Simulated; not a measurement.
The numbers below are computed, except where a source is named.
Species: Th. Configuration: [Rn] 6d1 7s2 6f1 (not the ground configuration).

Code: a radial shooting solver on a logarithmic mesh with Libxc functionals. Model: Dirac Kohn-Sham, PBE, spin-unpolarised, spherical densities, finite nucleus; open shells fill j = l - 1/2 first; Fermi nuclear charge, rms radius 5.7848 fm.

Energy parts (eV):
part                       energy
total                  -721698.70
kinetic                 872722.15
electron-nucleus      -1851602.74
Hartree                 269674.98
exchange-correlation    -12493.08

Orbitals (lengths in bohr, moments of r in powers of bohr; r(max) is where P^2 peaks):
\begin{tabular}{lrrrrrr}
orbital & occ. & eigenvalue (eV) & r(max) & <r^2> & <1/r> & <r> \\ \hline
1s1/2 & 2 & -109669.7 & 0.008453 & 0.0002787 & 117.8 & 0.01411 \\
2s1/2 & 2 & -20320.69 & 0.05021 & 0.004121 & 29.65 & 0.05847 \\
2p1/2 & 2 & -19598.69 & 0.03602 & 0.002849 & 29.63 & 0.04746 \\
2p3/2 & 4 & -16166.15 & 0.04469 & 0.004017 & 22.22 & 0.05741 \\
3s1/2 & 2 & -5096.168 & 0.1416 & 0.02664 & 10.82 & 0.1521 \\
3p1/2 & 2 & -4764.103 & 0.1312 & 0.02397 & 10.73 & 0.1430 \\
3p3/2 & 4 & -3977.968 & 0.1484 & 0.03013 & 8.776 & 0.1610 \\
3d3/2 & 4 & -3441.093 & 0.1144 & 0.02268 & 8.678 & 0.1390 \\
3d5/2 & 6 & -3279.735 & 0.1190 & 0.02432 & 8.274 & 0.1443 \\
4s1/2 & 2 & -1285.047 & 0.3156 & 0.1243 & 4.631 & 0.3316 \\
4p1/2 & 2 & -1135.700 & 0.3117 & 0.1243 & 4.524 & 0.3303 \\
4p3/2 & 4 & -933.1051 & 0.3455 & 0.1525 & 3.851 & 0.3663 \\
4d3/2 & 4 & -692.1828 & 0.3337 & 0.1530 & 3.668 & 0.3643 \\
4d5/2 & 6 & -654.6997 & 0.3436 & 0.1621 & 3.526 & 0.3752 \\
4f5/2 & 6 & -338.7322 & 0.2942 & 0.1589 & 3.248 & 0.3676 \\
4f7/2 & 8 & -329.1765 & 0.2985 & 0.1635 & 3.195 & 0.3731 \\
5s1/2 & 2 & -287.0573 & 0.6612 & 0.5453 & 2.035 & 0.6984 \\
5p1/2 & 2 & -230.0948 & 0.6821 & 0.5965 & 1.923 & 0.7288 \\
5p3/2 & 4 & -183.6950 & 0.7538 & 0.7322 & 1.677 & 0.8077 \\
5d3/2 & 4 & -100.0061 & 0.8215 & 0.9478 & 1.453 & 0.9135 \\
5d5/2 & 6 & -93.1725 & 0.8454 & 1.008 & 1.401 & 0.9418 \\
6s1/2 & 2 & -51.0027 & 1.415 & 2.629 & 0.8651 & 1.535 \\
6p1/2 & 2 & -34.5093 & 1.545 & 3.285 & 0.7681 & 1.712 \\
6p3/2 & 4 & -26.5727 & 1.728 & 4.174 & 0.6692 & 1.928 \\
6d3/2 & 1 & -7.9574 & 2.305 & 9.020 & 0.4564 & 2.800 \\
6d5/2 & 0 & -7.3299 & 2.397 & 9.790 & 0.4370 & 2.916 \\
6f5/2 & 1 & -0.4206 & 15.84 & 295.7 & 0.06958 & 16.37 \\
6f7/2 & 0 & -0.4199 & 15.86 & 296.6 & 0.06940 & 16.40 \\
7s1/2 & 2 & -8.1814 & 3.364 & 15.60 & 0.3381 & 3.738 \\
\end{tabular}

The highest occupied level is 6f5/2 at -0.421 eV. The configuration is held as typed, so some empty levels lie below it. The electron density at the nucleus is 5.217e+06 e/bohr^3. Summed over all electrons, <r^2> = 385.0 bohr^2, which gives a Langevin (diamagnetic) susceptibility term of -305 x 10^-6 cm^3/mol. The density falls to 0.001 e/bohr^3 at r = 5.11 bohr.

The calculation behind this needed 0.28 s (wall time) on one thread (processor not recorded).
